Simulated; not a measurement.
Md4+, 97 electrons, occupied as [Rn] 5f11. Calculated with a radial shooting solver on a logarithmic mesh with Libxc functionals: scalar-relativistic Kohn-Sham, PBEsol, spin-polarised, spherical densities, point nucleus; open shells are filled with parallel spins first (spin-orbit coupling, left out, can overturn this in heavy ions).

Unscreened Slater integrals over Kohn-Sham orbitals (cm^-1). They are taken over the spin-up orbitals.

\begin{tabular}{lr}
integral & value \\ \hline
F0(5f,5f) & 200260 \\
F2(5f,5f) & 100330 \\
F4(5f,5f) & 65884 \\
F6(5f,5f) & 48523 \\
F0(5f,6p) & 153060 \\
F2(5f,6p) & 65858 \\
G2(5f,6p) & 39533 \\
G4(5f,6p) & 29879 \\
F0(5f,6s) & 177520 \\
G3(5f,6s) & 53136 \\
F0(6p,6p) & 133600 \\
F2(6p,6p) & 73491 \\
F0(6p,6s) & 146050 \\
G1(6p,6s) & 89249 \\
F0(6s,6s) & 164940 \\
\end{tabular}

Derived for the open shells (J is the average intra-shell exchange parameter used in DFT+U). 5f: F4/F2 = 0.657, F6/F2 = 0.484, J = (286 F2 + 195 F4 + 250 F6)/6435 = 8341 cm^-1.

The calculation behind this took 0.37 s of wall time on one thread (processor not recorded).
